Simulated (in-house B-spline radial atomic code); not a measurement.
Ionisation energies along the 32-electron series, configuration 1s2 2s2 2p6 3s2 3p6 3d10 4s2 4p1/2(2), as differences of self-consistent energies. Dirac energy differences include first-order Breit, QED and recoil terms. NIST's values go from ground level to ground level; the uncertainty of those that are theory runs from under 0.1 % in few-electron ions to several per cent in heavy many-electron ones. Computed with an all-electron radial atomic-structure program (B-spline basis): Dirac-Hartree-Fock, jj configuration that fills j = l - 1/2 first, finite nuclei.

For ions that NIST doesn't list, the configuration is carried over from the isoelectronic series.

A number in brackets counts the electrons of a j subshell.

```json
{"ion": "Bh75+", "configuration after": "[Ar] 3d10 4s2 4p1/2(1)", "ionisation energy (eV)": "6648.3", "IE/(q+1)² (eV)": "1.151", "-ε less Coulomb ΔSCF (eV)": "0.64619", "Breit and QED recoil part (eV)": "-16.146", "tabulated value (eV)": "6650", "tabulated kind": "tabulated theory", "computed minus tabulated (eV)": "-2"}
{"ion": "Hs76+", "configuration after": "[Ar] 3d10 4s2 4p1/2(1)", "ionisation energy (eV)": "6839.5", "IE/(q+1)² (eV)": "1.1536", "-ε less Coulomb ΔSCF (eV)": "0.65695", "Breit and QED recoil part (eV)": "-16.921", "tabulated value (eV)": "6840", "tabulated kind": "tabulated theory", "computed minus tabulated (eV)": "0"}
{"ion": "Mt77+", "configuration after": "[Ar] 3d10 4s2 4p1/2(1)", "ionisation energy (eV)": "7034.8", "IE/(q+1)² (eV)": "1.1563", "-ε less Coulomb ΔSCF (eV)": "0.66815", "Breit and QED recoil part (eV)": "-17.73", "tabulated value (eV)": "7030", "tabulated kind": "tabulated theory", "computed minus tabulated (eV)": "5"}
{"ion": "Ds78+", "configuration after": "[Ar] 3d10 4s2 4p1/2(1)", "ionisation energy (eV)": "7234.4", "IE/(q+1)² (eV)": "1.1592", "-ε less Coulomb ΔSCF (eV)": "0.67984", "Breit and QED recoil part (eV)": "-18.575", "tabulated value (eV)": "7230", "tabulated kind": "tabulated theory", "computed minus tabulated (eV)": "4"}
{"ion": "Rg79+", "configuration after": "[Ar] 3d10 4s2 4p1/2(1)", "ionisation energy (eV)": "7438.5", "IE/(q+1)² (eV)": "1.1623", "-ε less Coulomb ΔSCF (eV)": "0.69204", "Breit and QED recoil part (eV)": "-19.457", "tabulated value (eV)": "-", "tabulated kind": "-", "computed minus tabulated (eV)": "-"}
{"ion": "Cn80+", "configuration after": "[Ar] 3d10 4s2 4p1/2(1)", "ionisation energy (eV)": "7647.1", "IE/(q+1)² (eV)": "1.1655", "-ε less Coulomb ΔSCF (eV)": "0.70478", "Breit and QED recoil part (eV)": "-20.376", "tabulated value (eV)": "-", "tabulated kind": "-", "computed minus tabulated (eV)": "-"}
{"ion": "Fl82+", "configuration after": "[Ar] 3d10 4s2 4p1/2(1)", "ionisation energy (eV)": "8078.8", "IE/(q+1)² (eV)": "1.1727", "-ε less Coulomb ΔSCF (eV)": "0.73205", "Breit and QED recoil part (eV)": "-22.332", "tabulated value (eV)": "-", "tabulated kind": "-", "computed minus tabulated (eV)": "-"}
{"ion": "Mc83+", "configuration after": "[Ar] 3d10 4s2 4p1/2(1)", "ionisation energy (eV)": "8302.2", "IE/(q+1)² (eV)": "1.1766", "-ε less Coulomb ΔSCF (eV)": "0.74668", "Breit and QED recoil part (eV)": "-23.37", "tabulated value (eV)": "-", "tabulated kind": "-", "computed minus tabulated (eV)": "-"}
{"ion": "Lv84+", "configuration after": "[Ar] 3d10 4s2 4p1/2(1)", "ionisation energy (eV)": "8530.9", "IE/(q+1)² (eV)": "1.1807", "-ε less Coulomb ΔSCF (eV)": "0.762", "Breit and QED recoil part (eV)": "-24.45", "tabulated value (eV)": "-", "tabulated kind": "-", "computed minus tabulated (eV)": "-"}
{"ion": "Ts85+", "configuration after": "[Ar] 3d10 4s2 4p1/2(1)", "ionisation energy (eV)": "8765.1", "IE/(q+1)² (eV)": "1.1851", "-ε less Coulomb ΔSCF (eV)": "0.77809", "Breit and QED recoil part (eV)": "-25.573", "tabulated value (eV)": "-", "tabulated kind": "-", "computed minus tabulated (eV)": "-"}
{"ion": "Og86+", "configuration after": "[Ar] 3d10 4s2 4p1/2(1)", "ionisation energy (eV)": "9005.0", "IE/(q+1)² (eV)": "1.1897", "-ε less Coulomb ΔSCF (eV)": "0.795", "Breit and QED recoil part (eV)": "-26.738", "tabulated value (eV)": "-", "tabulated kind": "-", "computed minus tabulated (eV)": "-"}
```

Run times: 22 timed runs behind this took 0.28 to 0.95 s of wall time each (median 0.42 s), on one thread (processor not recorded).
